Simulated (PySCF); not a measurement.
CaF, charge +1, singlet, at a GFN2-xTB geometry (such geometries of metal compounds can be far from the true shape).

The PySCF input:
```python
from pyscf import gto, scf, dft

mol = gto.Mole()
mol.atom = '''
    Ca   -0.00000000   -0.00000000   -0.61305209
    F     0.00000000    0.00000000    1.36233797
'''
mol.basis = 'cc-pvdz'
mol.charge = 1
mol.verbose = 4
mol.build()

mf = dft.RKS(mol)
mf.xc = 'wb97x'
mf.grids.atom_grid = (99, 590)
mf.grids.prune = None
mf.kernel()
```

Problem. What does this run give for the Mulliken (on the basis functions themselves) charges in atom order, total energy, nuclear repulsion energy?

Solution. 
| Property | Result |
|---|---|
| Mulliken (on the basis functions themselves) charges in atom order | Ca1 1.42, F2 -0.42 |
| total energy | -777.259249 Ha |
| nuclear repulsion energy | 48.2193 Eh |
